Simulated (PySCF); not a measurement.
# ¹⁷O chemical shifts

PySCF 2.14 calculation with coordinates at the GFN2-xTB level and σ from GIAO-PBE0/pcSseg-1; one computed conformer, gas phase, non-relativistic Hamiltonian, equivalent nuclei averaged.

Shieldings were converted by a linear fit to measured shifts: ¹⁷O (scatter 10.7 ppm rms, 12.2 ppm with the 3 outliers that the fit left out vs liquid water, solution or neat liquid). Occasional misses reach two or three times the rms, and more in compound classes unlike the fitted ones.

**Question.** Give the ¹⁷O shifts of `CC(C)C[P@@H](C)=O`, `CC[P@@](C)(=O)C1CCC1`, `CC[C@@H]1CC[C@H](C)[P@H]1=O`, `C=C/N=C\CO`.

**Answer.** 
```json
{"compound": "CC(C)C[P@@H](C)=O", "environment": "P=O oxygen", "δ (ppm)": "31.1"}
{"compound": "CC[P@@](C)(=O)C1CCC1", "environment": "P=O oxygen", "δ (ppm)": "22.5"}
{"compound": "CC[C@@H]1CC[C@H](C)[P@H]1=O", "environment": "P=O oxygen", "δ (ppm)": "63.1"}
{"compound": "C=C/N=C\\CO", "environment": "alcohol oxygen", "δ (ppm)": "-23.8"}
```

**Question.** Match the shifts 124.5, 40.2, -2.2 ppm to `FC(F)(F)[C@H]1CO[C@@H](F)OC1`, `CC1=NCCO1`, `[SiH3]O[SiH2]O[SiH3]`.

**Answer.** 124.5: CC1=NCCO1 (ether oxygen); 40.2: FC(F)(F)[C@H]1CO[C@@H](F)OC1 (ether oxygen); -2.2: [SiH3]O[SiH2]O[SiH3] (oxygen bonded to 2 Si).

Cost: 7 timed runs behind this (PBE0/pcSseg-1 NMR shielding; inputs of 13 to 24 atoms) took 13 s to 2.5 min of wall time each (median 37 s), on one thread of Intel Xeon at 2.5 GHz (where recorded). Some hosts were shared with other jobs.
